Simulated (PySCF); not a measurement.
Ranking problems on computed properties.

Each SMILES stands for a single optimised conformer of the isolated species, non-relativistic unless stated; the electronic structure was computed with PySCF and density fitting.

Dipoles, sizes and rotational constants follow the conformer. The torsions of the flexible species, by atom-mapped SMILES:
- `[SiH3:1][CH2:2][CH:3]([SiH3:4])[SiH3:5]`: Si1–C2–C3–Si4 72°
- `[CH3:1][NH:2][SiH2:3][F:4]`: C1–N2–Si3–F4 -179°
- `[N:1]#[C:2][c:3]1[s:4][c:5](=[S:6])[s:7][c:8]1[SH:9]`: H–S9–C8–S7 180°
- `[CH3:1][O:2][CH2:3][P:4]([CH3:5])([CH3:6])=[O:7]`: C1–O2–C3–P4 -70°, O2–C3–P4–C5 -47°
- `[CH2:1]=[CH:2]/[C:3]([CH3:4])=[N:5]\[NH:6][CH3:7]`: C1–C2–C3–C4 -3°, C3–N5–N6–C7 163°
- `[N:1]#[C:2][CH2:3][C:4]1([SH:5])[CH2:6][CH2:7]1`: C2–C3–C4–S5 -72°, H–S5–C4–C3 67°
- `[O:1]=[C:2]([O:3][CH:4]1[CH2:5][CH2:6]1)[SiH2:7][F:8]`: O1–C2–O3–C4 0°, C2–O3–C4–C5 146°, O1–C2–Si7–F8 172°
- `[O:1]=[C:2]([OH:3])[SiH2:4]/[CH:5]=[CH:6]\[CH2:7][F:8]`: O1–C2–Si4–C5 0°, C2–Si4–C5–C6 180°, C5–C6–C7–F8 0°, H–O3–C2–O1 0°

The conformers of `NCC1=CCNC1` aren't listed.

(1) Rank by static isotropic polarisability, highest first (PBE0/def2-SVPD at GFN2-xTB geometries).
A. `CN[SiH2]F`
B. `NCC1=CCNC1`
C. `[SiH3]CC([SiH3])[SiH3]`
D. `N#Cc1sc(=S)sc1S`
E. `C#Cc1cnnnc1`

(2) Give the two extremes of that set as polarisability volumes in Å³.

(3) Rank by dipole moment, lowest first (PBE0/def2-SVPD at GFN2-xTB geometries).
A. `COCP(C)(C)=O`
B. `C=C/C(C)=N\NC`
C. `CN[SiH2]F`
D. `c1(cnnnc1)C#C`
E. `[SiH3]CC([SiH3])[SiH3]`

(4) Rank by HOMO–LUMO gap, lowest first (PBE0/def2-SVPD at GFN2-xTB geometries).
A. `CN[SiH2]F`
B. `CC[NH3+]`
C. `C(#N)c1c(sc(s1)=S)S`
D. `[SiH3]CC([SiH3])[SiH3]`
E. `C#Cc1cnnnc1`

(5) Rank by lowest singlet excitation, highest first (TDDFT PBE0/def2-SVPD at GFN2-xTB geometries).
A. `C=C/C(C)=N\NC`
B. `COCP(C)(C)=O`
C. `N#Cc1sc(=S)sc1S`
D. `C#Cc1cnnnc1`
E. `[SiH3]CC([SiH3])[SiH3]`
F. `CN[SiH2]F`
G. `NCC1=CCNC1`

(6) Give the two extremes of that set as wavelengths.

(7) Rank by HOMO energy, lowest first (PBE0/def2-SVPD at GFN2-xTB geometries).
A. `CC[NH3+]`
B. `CN[SiH2]F`
C. `N#CCC1(S)CC1`
D. `NCC1=CCNC1`

(8) Give the two extremes of that set in hartree.

(9) Rank by smallest rotational constant, highest first (GFN2-xTB).
A. `O=C(O)[SiH2]/C=C\CF`
B. `O=C(OC1CC1)[SiH2]F`
C. `[SiH3]CC([SiH3])[SiH3]`
D. `COCP(C)(C)=O`
E. `C[NH2+]C`

(10) Give the two extremes of that set in cm⁻¹.

Answers

(1) D (139.6 au), C (107.4 au), E (76.9 au), B (73.9 au), A (46.4 au).

(2) `CN[SiH2]F`: 6.88 Å³; `N#Cc1sc(=S)sc1S`: 20.68 Å³.

(3) E (0.40 D), B (1.66 D), C (2.16 D), A (3.13 D), D (5.21 D).

(4) C (4.28 eV), E (4.68 eV), A (6.92 eV), D (7.91 eV), B (10.30 eV).

(5) E (6.76 eV), B (6.31 eV), G (5.65 eV), F (5.45 eV), A (4.45 eV), D (3.12 eV), C (2.99 eV).

(6) `N#Cc1sc(=S)sc1S`: 414 nm; `[SiH3]CC([SiH3])[SiH3]`: 183 nm.

(7) A (-15.32 eV), C (-7.25 eV), B (-6.91 eV), D (-6.46 eV).

(8) `CC[NH3+]`: -0.563 Eh; `NCC1=CCNC1`: -0.237 Eh.

(9) E (7.907 GHz), D (1.455 GHz), C (0.981 GHz), B (0.789 GHz), A (0.688 GHz).

(10) `O=C(O)[SiH2]/C=C\CF`: 0.0230 cm⁻¹; `C[NH2+]C`: 0.2638 cm⁻¹.

Time and hardware: 12 timed runs behind this (inputs of 10 to 18 atoms) took 5.9 s to 2 min of wall time each (median 35 s), on one thread of various Arm Neoverse and Intel Xeon processors (where recorded). Some hosts were shared, so the times are rough.
